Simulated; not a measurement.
`BCCOC` + `C[SiH2]N` → `BCN[SiH2]C` + dimethyl ether  (substitution at a C–C bond)

Isolated molecules relaxed with PBE0-D4/def2-TZVP; ΔE leaves out vibrations. CBS: MP2 limit from def2 TZ/QZ plus the TZ coupled-cluster correction, frozen cores. DFT in def2-TZVPP. B3LYP here is the variant with VWN-RPA as its local correlation; programs differ in this. One conformer a species, not always the lowest.

Problem. Is it downhill or uphill in electronic energy at CCSD(T)/CBS, and by how much? (Estimate.)

Solution. Computed: Uphill: ΔE = +12.5 kcal/mol.

Problem. What do these levels give: r2SCAN-D4, B2PLYP, PBE, B3LYP, CCSD/def2-TZVPP, CCSD/CBS(def2)? (An estimate is asked.)

Solution. The program gave: r2SCAN-D4 11.9, B2PLYP 11.8, PBE 11.1, B3LYP 11.3, CCSD/def2-TZVPP 12.2, CCSD/CBS(def2) 12.5 kcal/mol.

Largest T1 diagnostic among the species: 0.010.

The D4 term adds −0.7 kcal/mol with B3LYP and −0.4 kcal/mol with PBE0; it sums over pairs of atoms, weighted by their polarisabilities, and B3LYP, whose exchange is more repulsive, gets the larger term.

Wall-clock times of runs on species here (9 to 15 atoms): PBE0-D4/def2-TZVPP single point (4 runs), 1.1 to 3.9 s each; PBE0-D4/def2-TZVP vibrational analysis (3 runs), 36 s to 2.5 min each. They ran on 2 to 4 threads of Arm Neoverse V1 or Intel Xeon at 2.6 GHz (where recorded). Some hosts were shared with other jobs. The program was a development build.
